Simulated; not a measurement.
Reactions of C$_{4}$H$_{8}$N$_{2}$, SMILES `C#CN(C)CN`.

Program: an electronic-structure code. Geometries: PBE0-D4/def2-TZVP. ΔE: electronic, gas phase. CCSD(T)/CBS is the MP2 limit (def2-TZVPP, def2-QZVPP) plus CCSD(T) − MP2 in def2-TZVPP, frozen cores. For Ga, Se outer-core shells are correlated without core-valence functions, which leaves a few kJ/mol of doubt a bond. Scalar relativity is left out up to krypton. One conformer a species, not always the lowest.

(1) Order these by ΔE at CCSD(T)/CBS, lowest first. (An estimate is asked.)
A. `C#CN(C)CN` + `CC(C)C` → `C#CC(C)(C)C` + `CNCN`
B. `C#CN(C)CN` + `BBC` → `CBBC` + `C#CNCN`
C. `C#CN(C)CN` + `CCN` → `CCNCN` + `C#CNC`
D. `C#CN(C)CN` + `[SiH3][SeH]` → `C#C[Se][SiH3]` + `CNCN`
E. `C#CN(C)CN` + `C[O][Ga]([OH])[OH]` → `C[O][Ga]([OH])[O]C` + `C#CNCN`
F. `C#CN(C)CN` + `CBO` → `CBOCN` + `C#CNC`

Largest T1 diagnostic: 0.014, for `C[O][Ga]([OH])[OH]`.

Answers

(1) B (-60.8 kJ/mol), A (-24.3 kJ/mol), D (+1.3 kJ/mol), C (+16.7 kJ/mol), F (+33.4 kJ/mol), E (+47.3 kJ/mol).

Wall-clock times of runs on species here: PBE0-D4/def2-TZVP vibrational analysis (10 runs), 33 s to 2.9 min each. They ran on 2 to 4 threads of various AMD EPYC, Arm Neoverse and Intel Xeon processors (where recorded), plus one NVIDIA H100 GPU for one of the runs. Some shared hosts and GPUs; development build.
